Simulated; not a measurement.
Values are calculated unless marked as measured or tabulated.
Dispersion coefficients C6 (hartree bohr^6) between ground-configuration atoms and ions, from the Casimir-Polder integral (3/pi) of alpha_A(iw) alpha_B(iw). Code: a radial shooting solver on a logarithmic mesh with Libxc functionals. Model: scalar-relativistic Kohn-Sham, LDA (Slater exchange, Perdew-Wang correlation), spin-polarised, spherical densities, finite nucleus; open shells are filled with parallel spins first (spin-orbit coupling, left out, can overturn this in heavy ions); Fermi nuclear charge, rms radius of each element as measured or else 0.836 A^(1/3) + 0.57 fm. Response by self-consistent Sternheimer equations with the Hartree and adiabatic LDA kernel, the relativistic mass of each level held fixed and spin-orbit coupling left out. For heavy and open-shell atoms this level of theory can miss by tens of per cent.

| C6 | Ge | Fe | In+ | Se+ | H |
|---|---|---|---|---|---|
| Ge | 381.3 |  |  |  |  |
| Fe | 429.2 | 488.9 |  |  |  |
| In+ | 237.7 | 262.5 | 155.4 |  |  |
| Se+ | 172.7 | 187.9 | 115.6 | 87.57 |  |
| H | 60.71 | 67.45 | 38.53 | 28.47 | 9.819 |

Static polarisabilities (bohr^3): Ge ([Ar] 3d10 4s2 4p2) 44.39, Fe ([Ar] 3d6 4s2) 56.13, In+ ([Kr] 4d10 5s2) 22.77, Se+ ([Ar] 3d10 4s2 4p3) 14.20, H (1s1) 6.060. The combination rule 2 Ca Cb / ((alpha_b/alpha_a) Ca + (alpha_a/alpha_b) Cb) gives 60.40 for Ge-H, against 60.71 from the integral.

Time and hardware: 5 timed runs behind this took 0.13 to 2.2 s of wall time each (median 1.6 s), on one thread (processor not recorded).
